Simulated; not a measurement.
Species: Am XXXII. Configuration: [Kr] 4d10 4f14 5s2 5p2.

Method: Dirac Kohn-Sham, PBE, spin-unpolarised, spherical densities, finite nucleus; open shells are shared between the two j in proportion to 2j + 1; Fermi nuclear charge, rms radius 5.9048 fm; computed with a radial shooting solver on a logarithmic mesh with Libxc functionals.

Energy parts (eV):
part                       energy
total                  -818185.12
kinetic                1020825.80
electron-nucleus      -2068800.00
Hartree                 242637.67
exchange-correlation    -12848.59

Orbitals (lengths in bohr, moments of r in powers of bohr; <r^-3> diverges for s and p1/2):
\begin{tabular}{lrrrrrr}
orbital & occ. & eigenvalue (eV) & <r> & <r^4> & <r^-3> & <1/r> \\ \hline
1s1/2 & 2 & -126006.7 & 0.01302 & 1.652e-07 & - & 129.8 \\
2s1/2 & 2 & -24566.76 & 0.05378 & 0.00002201 & - & 33.08 \\
2p1/2 & 2 & -23779.25 & 0.04332 & 0.00001242 & - & 33.08 \\
2p3/2 & 4 & -19282.05 & 0.05395 & 0.00002478 & 39770 & 23.66 \\
3s1/2 & 2 & -6925.954 & 0.1400 & 0.0007776 & - & 12.01 \\
3p1/2 & 2 & -6561.138 & 0.1312 & 0.0006533 & - & 11.93 \\
3p3/2 & 4 & -5512.945 & 0.1502 & 0.001078 & 10040 & 9.436 \\
3d3/2 & 4 & -4932.176 & 0.1292 & 0.0006743 & 1795 & 9.341 \\
3d5/2 & 6 & -4722.847 & 0.1348 & 0.0007767 & 1354 & 8.853 \\
4s1/2 & 2 & -2430.047 & 0.3016 & 0.01506 & - & 5.194 \\
4p1/2 & 2 & -2262.240 & 0.2988 & 0.01507 & - & 5.092 \\
4p3/2 & 4 & -1978.976 & 0.3345 & 0.02325 & 2762 & 4.241 \\
4d3/2 & 4 & -1710.955 & 0.3283 & 0.02326 & 470.1 & 4.075 \\
4d5/2 & 6 & -1658.558 & 0.3385 & 0.02607 & 345.9 & 3.907 \\
4f5/2 & 6 & -1306.719 & 0.3202 & 0.02378 & 88.93 & 3.676 \\
4f7/2 & 8 & -1292.259 & 0.3250 & 0.02503 & 83.04 & 3.614 \\
5s1/2 & 2 & -1142.486 & 0.5812 & 0.1921 & - & 2.537 \\
5p1/2 & 0.666667 & -1070.062 & 0.5921 & 0.2101 & - & 2.458 \\
5p3/2 & 1.33333 & -980.5548 & 0.6450 & 0.2933 & 902.7 & 2.164 \\
\end{tabular}

The highest occupied level is 5p3/2 at -980.55 eV. For comparison, the ionisation energy in NIST's Atomic Spectra Database is 1090 eV (theoretical). In exact Kohn-Sham theory the highest level is minus the ionisation energy; the functional's error, spin-orbit coupling or QED terms that a run lacks, the filling of open shells and the uncertainty of a tabulated value can all part the two. The density falls to 0.001 e/bohr^3 at r = 1.36 bohr. Summed over all electrons, <r^2> = 5.945 bohr^2, which gives a Langevin (diamagnetic) susceptibility term of -4.71 x 10^-6 cm^3/mol. The electron density at the nucleus is 7.884e+06 e/bohr^3.

Beside tabulated values, note that spin-unpolarised runs miss the spin-polarisation part of the exchange energy of open shells.

Run time: the calculation behind this took 0.17 s of wall time on one thread (processor not recorded).
